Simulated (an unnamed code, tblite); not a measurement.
Cost and result up the ladder for `C[Si](C)(C)C#Cc1ccc(-c2ccc(-c3ccc(C#C[Si](C)(C)C)o3)o2)o1` (51 atoms). Total charge 0; singlet. Geometry: PBE-D4/def2-SVP.

The unnamed code on 2 threads of AMD EPYC 7R13 on a shared host and a share (18 GiB) of an NVIDIA H100 80GB HBM3; xTB runs through tblite on one thread. Times are rough, summed over both states, and most runs start from the orbitals of an earlier one. PBE0-D4/def2-TZVP serves as the yardstick here, not as an exact answer. The other state is a triplet.

The xTB rows come from tblite. Single mean-field runs in def2-TZVP are fitted with def2-universal-jkfit.

xTB has no spin-polarisation term.

```json
{"level": "PBE-D4/def2-TZVP (with forces)", "functions": "993", "vertical triplet (eV)": "1.84", "difference from PBE0-D4/def2-TZVP (eV)": "-0.16"}
{"level": "GFN2-xTB", "functions": "142", "vertical triplet (eV)": "2.15", "difference from PBE0-D4/def2-TZVP (eV)": "0.15"}
{"level": "PBE0-D4/def2-TZVP", "functions": "993", "vertical triplet (eV)": "2.00", "difference from PBE0-D4/def2-TZVP (eV)": "0.00"}
{"level": "GFN1-xTB", "functions": "166", "vertical triplet (eV)": "2.08", "difference from PBE0-D4/def2-TZVP (eV)": "0.08"}
```

**Question.** Estimate how long each takes.

**Answer.** PBE-D4/def2-TZVP (with forces) 16 s; PBE0-D4/def2-TZVP 17 s. On shared hardware such times vary by a factor of up to 3.

The machines and some GPUs were shared, and the unnamed code was a development build.
